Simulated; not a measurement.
Results of a calculation; reference values are marked as such.
All-electron atom: Bk LVI in [Kr] 4d6. Code: a radial shooting solver on a logarithmic mesh with Libxc functionals. Model: Dirac Kohn-Sham, LB94 model potential, spin-unpolarised, spherical densities, finite nucleus; open shells fill j = l - 1/2 first; Fermi nuclear charge, rms radius 5.82 fm (estimated from 0.836 A^(1/3) + 0.57 fm).

Normalised radial functions P(r) = r R(r) (large component), r in bohr:

r           4d3/2    5p1/2
0.000973   0.0002   0.0508
0.001247   0.0004   0.0632
0.001611   0.0007   0.0797
0.002064   0.0012   0.1002
0.002666   0.0022   0.1278
0.003417   0.0038   0.1624
0.004413   0.0068   0.2086
0.005656   0.0121   0.2655
0.007306   0.0219   0.3382
0.009437   0.0397   0.4241
0.01209    0.0700   0.5143
0.01562    0.1242   0.5999
0.02002    0.2116   0.6492
0.02586    0.3547   0.6232
0.03314    0.5589   0.4752
0.0428     0.8368   0.1607
0.05485    1.1315  -0.2751
0.07085    1.3521  -0.7172
0.0908     1.3094  -0.8827
0.1173     0.8108  -0.5219
0.1503    -0.1448   0.3116
0.1942    -1.3146   1.1024
0.2488    -2.0584   0.9945
0.3214    -1.9886  -0.2281
0.4118    -1.2730  -1.5259
0.532     -0.5000  -1.7352
0.6817    -0.1157  -0.9668
0.8806    -0.0124  -0.2599
1.128     -0.0006  -0.0328
1.458     0.0000  -0.0014

4d3/2: eigenvalue -3466.9 eV, 1 radial node at r = 0.146 bohr, <r> = 0.284 bohr, 90 % of the charge inside 0.415 bohr. 5p1/2 (empty): eigenvalue -2373.5 eV, 3 radial nodes at r = 0.0472, 0.138, 0.309 bohr, <r> = 0.470 bohr, 90 % of the charge inside 0.658 bohr.

Run time: the calculation behind this needed 0.14 s of wall time on one thread (processor not recorded).
